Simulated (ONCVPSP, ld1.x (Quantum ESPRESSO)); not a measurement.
## Pseudopotentials across the periodic table

Generated with ld1.x 7.5 (TM, RRKJ, ultrasoft, PAW), atompaw 4.2 or ONCVPSP 4.0.1. The cutoff is in Ry: for ld1.x and atompaw files where the sum of valence levels is converged to 10 mRy in a Bessel basis, for ONCV files where the hardest occupied wave has 1 mHa per electron of residual kinetic energy. The error is the largest all-electron minus pseudo excitation energy over each file’s own four to seven test configurations (ionisations up to +4, promotions, holes and added fractions of an electron), all of which were solved. The labels leave out finer settings (local radius, basis sizes, second energies), which also bear on the numbers. Spin-polarised tests are not counted. The rows are a selection from randomly drawn settings: files with unsolved tests, undetermined cutoffs or missed reference levels are left out.

A true bound ghost makes a file unfit for plane-wave use even where its test errors are small: the radial tests pick states by their node count and pass the ghost by.

```tsv
element	potential	cutoff (Ry)	largest error (meV)	bound ghosts
V	ONCV, PBE, fully relativistic, rc 1.45/1.30/1.30/1.50 (spdf), local smoothed, core correction yes, reference 3s2 3p6 3d3 4s1, qcut 6.6/8.5/13.5/6.5, projectors 3/2/3/2	118	+9.3	none
Cd	PAW, revPBE, scalar-relativistic, rc 1.60/1.70/1.35 (spd), local smoothed, core correction yes, reference 4s2 4p6 4d10 5s1.75 5p0	70	-20	none
In	TM semilocal, PBE, scalar-relativistic, rc 2.35/2.35 (sp), local s, core correction yes, reference 5s2 5p1	15	-200	none
Ce	ONCV, PBE, scalar-relativistic, rc 1.80/2.65/3.00/1.10 (spdf), local f, core correction yes, reference 4f1 5s2 5p6 5d1, qcut 3.4/6.1/6.2/14.8, projectors 2/2/1/0	181	-41	s, p, d
W	TM, LDA (PZ), scalar-relativistic, rc 1.95/3.95/1.95 (spd), local p, core correction yes, reference 5d4 6s1.5 6p0.5	30	-64	none
Rn	ONCV, PBE, scalar-relativistic, rc 1.30/1.40/1.05 (spd), local d, core correction no, reference 5s2 5p6 5d10 6s2 6p6, qcut 9.6/11.5/10.3, projectors 2/2/0	79	-238	none
```

Fill in the row for Sb: ONCV, PBE, scalar-relativistic, rc 1.50/1.15/1.65 (spd), local smoothed, core correction yes, reference 4s2 4p6 4d10 5s2 5p3, qcut 8.8/10.2/11.2, projectors 2/2/2.

cutoff 80 Ry, largest error -10 meV, bound ghosts: none.

Fill in the row for Mo: TM, PBE, fully relativistic, rc 2.65/4.20/2.40 (spd), local s, core correction no, reference 4d4 5s2 5p0.

cutoff 35 Ry, largest error -205 meV, bound ghosts: none.

Fill in the row for Mo: TM, LDA (PZ), scalar-relativistic, rc 1.30/2.05/1.95 (spd), local d, core correction yes, reference 4s2 4p6 4d5 5s0 5p0.

cutoff 80 Ry, largest error +39 meV, bound ghosts: none.

Cost: 9 timed runs behind this took 2.3 to 6.8 s of wall time each (median 4.2 s), on one thread (processor not recorded).
